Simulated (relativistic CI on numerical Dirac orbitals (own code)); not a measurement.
Computed by Dirac-Coulomb-Breit CI, orbitals from a KLI potential per configuration, QED by a radiative potential, unscaled Slater integrals (own radial code, finite nucleus).

Configurations in the expansion (outside the closed core [Kr] 4d10 4f14): 5s²5p⁶5d⁴, 5s²5p⁶5d³5f, 5s²5p⁵5d⁵, 5s²5p⁶5d³5g, 5s²5p⁶5d³6s, 5s²5p⁵5d⁴5f, 5s5p⁶5d⁵, 5s²5p⁶5d²5f6s, 5s²5p⁵5d⁴5g, 5s²5p⁶5d³6p, 5s5p⁶5d⁴5f, 5s²5p⁶5d²5f5g, 5s²5p⁶5d³6d, 5s²5p⁶5d³7s, 5s²5p⁶5d³6g, 5s²5p⁶5d³7p, 5s²5p⁶5d³7d, 5s5p⁶5d⁴6s, 5s²5p⁶5d³8s, 5s²5p⁶5d²6s², 5s²5p⁶5d5f6s², 5s²5p⁶5d5g6s², 5s²5p⁵5d²5f6s², 5p⁶5d⁶, 5p⁵5d⁷, 5p⁵5d⁶5f. Double excitations out of closed p, d and f shells are left out; levels of such configurations are missing from the list, as are those of other unlisted configurations, and high levels can miss mixing partners. These lack a partner that the ground configuration has and come out too high: 5s²5p⁵5d⁴5g.

At this charge energies of transitions that change n are usually good to better than 1 %, and those within a shell (Δn = 0) to a few per cent.

Outline of the computed level scheme of Ts XLVI. Lowest level of each configuration: 5s²5p⁶5d⁴ ³P0 at 0.000 eV; 5s²5p⁵5d⁵ ³F°4 at 237.125 eV; 5s²5p⁶5d³5f ³H°4 at 279.050 eV.

Some strong electric-dipole decays among the lowest 45 levels: 5s²5p⁵5d⁵ ³D°1 → 5s²5p⁶5d⁴ ³P0 (5.9e+11 s⁻¹); 5s²5p⁵5d⁵ ³D°1 → 5s²5p⁶5d⁴ ⁵D2 (2.5e+10 s⁻¹); 5s²5p⁵5d⁵ ⁵P°2 → 5s²5p⁶5d⁴ ⁵D1 (1.6e+10 s⁻¹); 5s²5p⁵5d⁵ ³P°2 → 5s²5p⁶5d⁴ ³F3 (1.5e+10 s⁻¹); 5s²5p⁵5d⁵ ³F°4 → 5s²5p⁶5d⁴ ³F4 (1.4e+10 s⁻¹); 5s²5p⁵5d⁵ ⁵P°3 → 5s²5p⁶5d⁴ ⁵D2 (1.4e+10 s⁻¹); 5s²5p⁵5d⁵ ³D°3 → 5s²5p⁶5d⁴ ⁵D2 (9.1e+09 s⁻¹); 5s²5p⁵5d⁵ ³D°3 → 5s²5p⁶5d⁴ ³F4 (7.7e+09 s⁻¹).

LS names give the leading component of a level, which can be under half, so a name can repeat, a term be missing and a line seem to break the LS rules.

The calculation behind this needed 18 s of wall time on one thread of Arm Neoverse V1. The host was shared with other jobs, which can slow a run.
